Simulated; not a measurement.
Reactions of C₃H₉InO (`CC[O][InH][CH3]`).

Computed with an electronic-structure code on PBE0-D4/def2-TZVP structures; ΔE is electronic, products minus reactants. CCSD(T)/CBS is the MP2 limit (def2-TZVPP, def2-QZVPP) plus CCSD(T) − MP2 in def2-TZVPP, frozen cores. This one scheme is used for every species. Functionals use def2-TZVPP. Elements past krypton have def2 core potentials. For In, Mg outer-core shells are correlated without core-valence functions, which leaves a few kJ/mol of doubt a bond. One conformer a species, not always the lowest.

```json
{"reaction": "`CC[O][InH][CH3]` + H₂ → `[CH3][InH2]` + `CCO`", "CCSD(T)/CBS(def2) (kcal/mol)": "?"}
{"reaction": "`CC[O][InH][CH3]` + `Cl[SiH]1CN1` → `CC[O][InH][Cl]` + `C[SiH]1CN1`", "CCSD(T)/CBS(def2) (kcal/mol)": "-10.5"}
{"reaction": "`CC[O][InH][CH3]` + HCl → `CC[O][InH][Cl]` + CH₄", "CCSD(T)/CBS(def2) (kcal/mol)": "-35.2"}
{"reaction": "`CC[O][InH][CH3]` + `CCOC` → `C[O][InH][CH3]` + `CCOCC`", "CCSD(T)/CBS(def2) (kcal/mol)": "2.0"}
{"reaction": "`CC[O][InH][CH3]` + `[OH][Mg][SH]` → `C[O][Mg][SH]` + `C[O][InH][CH3]`", "CCSD(T)/CBS(def2) (kcal/mol)": "17.9"}
{"reaction": "`CC[O][InH][CH3]` + `C=CF` → `[CH3][InH]/[CH]=C\\F` + `CCO`", "CCSD(T)/CBS(def2) (kcal/mol)": "?"}
```

Question: Fill in the missing values. (Best estimate.)

Answer: Computed: `CC[O][InH][CH3]` + H₂ → `[CH3][InH2]` + `CCO`: +8.0 kcal/mol; `CC[O][InH][CH3]` + `C=CF` → `[CH3][InH]/[CH]=C\F` + `CCO`: +10.6 kcal/mol.

Largest T1 diagnostic: 0.015, for `C[O][InH][CH3]`.

Wall-clock times of runs on species here (2 to 15 atoms): CCSD(T)/def2-QZVPP single point (3 runs), 0.15 to 4.8 s each on 2 threads; PBE0-D4/def2-TZVP vibrational analysis (16 runs), 0.15 s to 5.2 min each on 2 to 4 threads, plus one NVIDIA H100 GPU for one of the runs. They ran on various AMD EPYC, Arm Neoverse and Intel Xeon processors (where recorded). Some hosts and some GPUs were shared with other jobs. The program was a development build.
